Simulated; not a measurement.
Total energies of HfCp2MeH (C₁₁H₁₄Hf) from the program at PBE-D4/def2-TZVP, gas phase (1 Eh = 27.2114 eV = 2625.5 kJ/mol). The reference geometry is relaxed at PBE-D4/def2-SVP.

```tsv
state	geometry	energy (Eh)
charge 0 singlet	reference	-475.28430
charge 1 doublet	reference	-474.98438
charge 1 doublet	relaxed at PBE-D4/def2-SVP	-475.00089
free Hf atom (triplet)	–	-47.87200
free C atom (triplet)	–	-37.79597
free H atom (doublet)	–	-0.49962
```

In the def2 sets Hf takes a core potential; there is no spin–orbit coupling. Single mean-field runs in def2-TZVP are fitted with def2-universal-jkfit.

Problem. Work out the vertical ionisation energy to the doublet.

Solution. E(charge 1 doublet) − E(charge 0 singlet) = -474.98438 − (-475.28430) = 0.29992 Eh = 8.16 eV. For comparison, −ε of the highest occupied level is 5.70 eV at this level, 2.46 eV less.

Problem. How much does the charge 1 doublet relax, and what is the adiabatic ionisation energy?

Solution. Relaxation: -474.98438 − (-475.00089) = 0.01651 Eh = 0.45 eV. Adiabatic ionisation energy: 0.28341 Eh = 7.71 eV, without zero-point energy. 

Problem. What is the binding energy per atom against free atoms?

Solution. Atoms: 1 × (-47.87200) + 11 × (-37.79597) + 14 × (-0.49962) = -470.62235 Eh. Binding: -470.62235 − (-475.28430) = 4.66195 Eh = 126.86 eV, or 4.88 eV for each of 26 atoms (no zero-point energy, no counterpoise term).

At PBE-D4/def2-TZVP the gap within one spin of the charge 1 doublet nearly closes, so an electron or hole may be smeared out by delocalisation error.

Cost: 3 timed runs behind this (PBE-D4/def2-TZVP single point; inputs of 26 atoms) took 2.8 to 7.5 s of wall time each, on one NVIDIA H100 GPU, with 2 threads of AMD EPYC 7R13. Launch command: `dft run in.yaml --threads 2 --pin off --events-out ev --progress --plain --max-ram 22528MiB --backend cuda --devices 0, --max-vram 18GiB`. The hosts and some GPUs were shared, so the times are rough. The program was a development build.
